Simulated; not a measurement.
Reactions of CH₃FMgO, SMILES `C[O][Mg][F]`.

Calculated with an electronic-structure code (gas phase, PBE0-D4/def2-TZVP geometries, no zero-point term in ΔE). CBS: MP2 limit from def2 TZ/QZ plus the TZ coupled-cluster correction, frozen cores. This one scheme is used for every species, atoms too. No spin–orbit coupling; open shells (•) take unrestricted orbitals. Spin–orbit coupling would lower the free atoms: a little for C, F, O. Bonds to Br, Mg are less sure, by a few kJ/mol each and by 10 to 20 or more in all where they break to atoms, as the def2 sets lack core-valence functions. Scalar relativity is left out up to krypton. One conformer a species, not always the lowest.

(1) Order these by ΔE at CCSD(T)/CBS, lowest first. (Best estimate.)
A. `C[O][Mg][F]` + HCl → `C[O][Mg][Cl]` + H–F
B. `C[O][Mg][F]` + HCl → `[F][Mg][Cl]` + CH₃OH
C. `C[O][Mg][F]` + NH₃ → `C[O][Mg][NH2]` + H–F
D. `C[O][Mg][F]` → `[CH2]` (triplet) + `[OH][Mg][F]`
E. `C[O][Mg][F]` + H₂O → `C[O][Mg][OH]` + H–F
F. `C[O][Mg][F]` → C• + F• + 3 H• + Mg (atom) + O•
G. `C[O][Mg][F]` + `O[SiH2][SiH](O)Cl` → `C[O][Mg][OH]` + `O[SiH2][SiH](F)Cl`
H. `C[O][Mg][F]` + HBr → `[F][Mg][Br]` + CH₃OH

Largest T1 diagnostic: 0.012, for `C[O][Mg][F]`.

## Answers

(1) H (-0.92 eV), B (-0.82 eV), A (-0.26 eV), G (+0.23 eV), E (+0.62 eV), C (+1.25 eV), D (+3.90 eV), F (+26.32 eV).

Wall times of runs on species here (2 to 10 atoms): PBE0-D4/def2-TZVP relaxation (16 runs), 0.65 to 85 s each; PBE0-D4/def2-TZVP vibrational analysis (14 runs), 0.8 to 92 s each. They ran on 2 to 4 threads of various AMD EPYC, Arm Neoverse and Intel Xeon processors (where recorded). Some hosts were shared with other jobs. The program was a development build.
